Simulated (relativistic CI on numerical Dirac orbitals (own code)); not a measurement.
## Inner-shell lines of Rh³¹⁺

Computed by Dirac-Coulomb-Breit CI, KLI orbitals optimised for each configuration, model QED, unscaled Slater integrals (own radial code, finite nucleus).

Configurations in the expansion (outside the closed core 1s2 2p6): 2s2 3s2 3p2, 2s 3s2 3p3, 2s 3s2 3p2 4p, 2s 3s 3p3 4p, 2s2 3s 3p3, 2s 3s 3p4. Levels of other configurations are missing.

The table holds the strongest lines. The upper levels have an inner-shell vacancy. Auger decay, open to those above the ionisation limit, is not computed, and radiative decays to configurations outside the model are missing too. Absolute energies can be off by a few tenths of a per cent, so close lines can change order. LS names give the leading component, which can be well under half, for lower levels too. Brackets number the levels in order of energy.

| λ (Å) | Upper | Lower | A (s⁻¹) | gA (s⁻¹) |
| --- | --- | --- | --- | --- |
| 3.90962 | 2s 3s2 3p3 3D°_3 [20] | 2s2 3s2 3p2 3P_2 [4] | 2.71e+13 | 1.90e+14 |
| 3.90781 | 2s 3s2 3p3 3S°_1 [17] | 2s2 3s2 3p2 1D_2 [3] | 4.48e+13 | 1.34e+14 |
| 3.90507 | 2s 3s 3p4 1D_2 [35] | 2s2 3s 3p3 1D°_2 [14] | 3.17e+13 | 1.59e+14 |
| 3.89296 | 2s 3s 3p4 3P_2 [29] | 2s2 3s 3p3 3D°_3 [9] | 3.37e+13 | 1.69e+14 |
| 3.87321 | 2s 3s 3p4 5P_3 [26] | 2s2 3s 3p3 5S°_2 [6] | 3.43e+13 | 2.40e+14 |
| 3.86938 | 2s 3s2 3p3 3D°_3 [20] | 2s2 3s2 3p2 1D_2 [3] | 2.03e+13 | 1.42e+14 |
| 3.86844 | 2s 3s 3p4 3P_1 [30] | 2s2 3s 3p3 3D°_1 [7] | 9.82e+13 | 2.95e+14 |
| 3.86777 | 2s 3s 3p4 3S_1 [36] | 2s2 3s 3p3 1D°_2 [12] | 6.22e+13 | 1.87e+14 |
| 3.86657 | 2s 3s2 3p3 3S°_1 [19] | 2s2 3s2 3p2 3P_1 [2] | 6.86e+13 | 2.06e+14 |
| 3.86633 | 2s 3s2 3p3 3S°_1 [17] | 2s2 3s2 3p2 3P_0 [1] | 5.83e+13 | 1.75e+14 |
| 3.86519 | 2s 3s2 3p3 1D°_2 [21] | 2s2 3s2 3p2 1D_2 [3] | 7.37e+13 | 3.68e+14 |
| 3.86279 | 2s 3s 3p4 3D_3 [34] | 2s2 3s 3p3 3D°_3 [9] | 5.26e+13 | 3.68e+14 |
| 3.86239 | 2s 3s2 3p3 3P°_2 [24] | 2s2 3s2 3p2 3P_2 [4] | 5.24e+13 | 2.62e+14 |
| 3.86013 | 2s 3s 3p4 3P_2 [27] | 2s2 3s 3p3 5S°_2 [6] | 5.51e+13 | 2.76e+14 |
| 3.85914 | 2s 3s 3p4 3D_2 [32] | 2s2 3s 3p3 3D°_2 [8] | 4.04e+13 | 2.02e+14 |
| 3.85895 | 2s 3s2 3p3 1P°_1 [25] | 2s2 3s2 3p2 3P_2 [4] | 7.12e+13 | 2.14e+14 |
| 3.85565 | 2s 3s 3p4 3P_1 [40] | 2s2 3s 3p3 1D°_2 [14] | 6.43e+13 | 1.93e+14 |
| 3.85095 | 2s 3s 3p4 5P_1 [28] | 2s2 3s 3p3 5S°_2 [6] | 4.39e+13 | 1.32e+14 |
| 3.85068 | 2s 3s 3p4 1D_2 [35] | 2s2 3s 3p3 3D°_3 [9] | 3.66e+13 | 1.83e+14 |
| 3.04916 | 2s 3s2 3p2 4p 1F°_3 [62] | 2s2 3s2 3p2 1D_2 [3] | 2.50e+13 | 1.75e+14 |

Cost: the calculation behind this took 0.35 s (wall time) on one thread (processor not recorded).
